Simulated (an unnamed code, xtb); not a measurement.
## Relative energy of two isomers of C5H7BrF2

Structure X is `C/C(=C/Br)CC(F)F`, a singlet and structure Y is `FC1(F)CCC[C@@H]1Br`, a singlet. Both are isolated molecules in the gas phase, relaxed with PBE0-D3(BJ)/def2-SVP; each stands in its lowest conformer found.

Runs give these differences E(Y) − E(X): GFN2-xTB −22.2 kcal/mol; HF/STO-3G −43.0 kcal/mol (at GFN2-xTB geometries); r2SCAN-D4/def2-SVP −17.9 kcal/mol (at GFN2-xTB geometries).

Problem. Estimate E(Y) − E(X) at the level CCSD(T)/def2-SVP + ΔMP2/def2-TZVPP.

Solution. Calculated at CCSD(T)/def2-SVP + ΔMP2/def2-TZVPP: E(Y) − E(X) = −15.9 kcal/mol, so structure Y lies lower.

The same difference at several levels:

```tsv
level	geometry	E(Y) − E(X) (kcal/mol)	departure from the last row (kcal/mol)	job, with rough time for the two
GFN2-xTB	GFN2-xTB	−22.2	−6.2	optimisation
HF/STO-3G	GFN2-xTB	−43.0	−27.1	single point, 0.5 s
r2SCAN-D4/def2-SVP	GFN2-xTB	−17.9	−2.0	single point, 4.5 s
PBE0-D3(BJ)/def2-SVP	PBE0-D3(BJ)/def2-SVP	−19.9	−3.9	optimisation, 52 s
HF/def2-SVP	PBE0-D3(BJ)/def2-SVP	−14.6	+1.4	part of the CCSD(T) run
MP2/def2-SVP	PBE0-D3(BJ)/def2-SVP	−18.3	−2.4	part of the CCSD(T) run
CCSD(T)/def2-SVP	PBE0-D3(BJ)/def2-SVP	−16.6	−0.7	single point
CCSD(T)/def2-SVP + ΔMP2/def2-TZVPP	PBE0-D3(BJ)/def2-SVP	−15.9		single point, 2.7 min
```

As drawn, Y has 2 C–C in place of 1 C=C. Structure X has no ring, Y a 5-membered ring.

None of the levels shown reverses the order. The largest departure from CCSD(T)/def2-SVP + ΔMP2/def2-TZVPP is that of HF/STO-3G, 27.1 kcal/mol. The last row adds to CCSD(T) the change of the MP2 difference between the two basis sets, here +0.7 kcal/mol.

With thermal terms from frequencies at re-optimised GFN2-xTB minima (ideal gas, soft modes damped towards free rotors, one conformer each, 298.15 K, 1 atm): the zero-point term adds +2.0 kcal/mol; ΔH is −14.8 and ΔG −12.6 kcal/mol.

The correlated steps freeze 16 core orbitals; the filled d shell of Br is correlated, in a basis made for valence electrons. Mirror images aren't counted in ΔG. Codes used: unnamed code, xtb 6.7.1; the last row on 4 threads of Arm Neoverse V2 on a shared host.
